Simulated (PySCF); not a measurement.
# Relativistic terms along the 14-electron series

Hartree-Fock calculated with PySCF 2.14 for the closed shells 1s1/2, 2s1/2, 2p1/2, 2p3/2, 3s1/2, 3p1/2, each ion in its own even-tempered s, p basis with a Gaussian nucleus. DC is four-component Dirac-Coulomb; Gaunt and Breit enter at first order (for levels, after relaxing the spinors in their mean field); X2C-1e keeps the bare 1/r₁₂; QED is absent.

| ion | E(DC) (hartree) | X2C-1e − DC (hartree) | Gaunt (hartree) | Breit (hartree) |
| --- | --- | --- | --- | --- |
| Rh(31+) | -4051.755 | 0.8529 | 3.056 | 2.779 |
| Te(38+) | -5553.267 | 1.340 | 4.895 | 4.450 |
| Pr(45+) | -7319.219 | 1.998 | 7.392 | 6.720 |
| Dy(52+) | -9367.145 | 2.864 | 10.68 | 9.711 |
| Ta(59+) | -11719.565 | 3.991 | 14.91 | 13.57 |
| Tl(67+) | -14818.630 | 5.690 | 21.14 | 19.26 |
| Th(76+) | -18899.662 | 8.323 | 30.35 | 27.69 |
| Md(87+) | -24916.941 | 13.13 | 45.77 | 41.89 |
| Hs(94+) | -29482.039 | 17.65 | 58.81 | 53.97 |

Task: With what power of Z does each term grow between Z = 52 and Z = 108?

Result: X2C-1e − DC: 3.53; Gaunt: 3.40; Breit: 3.41. One-electron relativistic terms scale as Z⁴α² at low Z and faster as Zα grows; two-electron ones (picture change, Gaunt, Breit) as Z³α².

Cost: 9 timed runs behind this took 46 s to 2.3 min of wall time each (median 83 s), on one thread of various AMD EPYC, Arm Neoverse and Intel Xeon processors. The hosts were shared, so the times are rough.
